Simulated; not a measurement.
Computed with an electronic-structure code on PBE0-D4/def2-TZVP structures; ΔE is electronic, products minus reactants. CBS: MP2 limit from def2 TZ/QZ plus the TZ coupled-cluster correction, frozen cores. Functionals use def2-TZVPP. HSE06 is defined as in plane-wave codes. def2 core potentials past Kr. For Hf outer-core shells are correlated without core-valence functions, which leaves a few kJ/mol of doubt a bond.

Consider the redistribution: `FB1NCO1` + `[F][Hf]([F])([F])[Cl]` → `ClB1NCO1` + `[F][Hf]([F])([F])[F]`.

Task: Is it downhill or uphill in electronic energy at CCSD(T)/CBS, and by how much? (Estimate.)

Result: Computed: Uphill: ΔE = +8.2 kcal/mol.

Task: What do these levels give: ωB97M-V, B2PLYP, HSE06, SCS-MP2/def2-TZVPP, CCSD(T)/def2-TZVPP, HF/def2-QZVPP? (Best estimate.)

Result: Computed: ωB97M-V 7.9, B2PLYP 7.9, HSE06 8.1, SCS-MP2/def2-TZVPP 7.7, CCSD(T)/def2-TZVPP 8.3, HF/def2-QZVPP 12.8 kcal/mol.

Largest T1 diagnostic among the species: 0.016.

From r2SCAN to r2SCAN0 (25 % exact exchange), in def2-TZVPP and without D4, ΔE moves by +1.4 kcal/mol. Leaving LDA and LC-ωPBE aside and taking each functional with its dispersion term where it has one, the values, not all of them listed here, spread over 5.3 kcal/mol, from revPBE-D4 to BHLYP-D4. LDA lies +1.3 kcal/mol from PBE without D4. At CCSD(T), def2-SVP lies −1.3 kcal/mol from the extrapolated value and def2-TZVPP +0.1 kcal/mol.

Wall times of runs on species here (5 to 8 atoms): revPBE-D4/def2-TZVPP single point (4 runs), 0.8 to 2.4 s each; BHLYP-D4/def2-TZVPP single point (4 runs), 1.1 to 3.8 s each; MP2/def2-QZVPP single point (4 runs), 5.5 to 39 s each; CCSD(T)/def2-TZVPP single point (4 runs), 30 s to 2.3 min each. They ran on 2 to 4 threads of various AMD EPYC and Arm Neoverse processors. The hosts were shared, so the times are rough. The program was a development build.
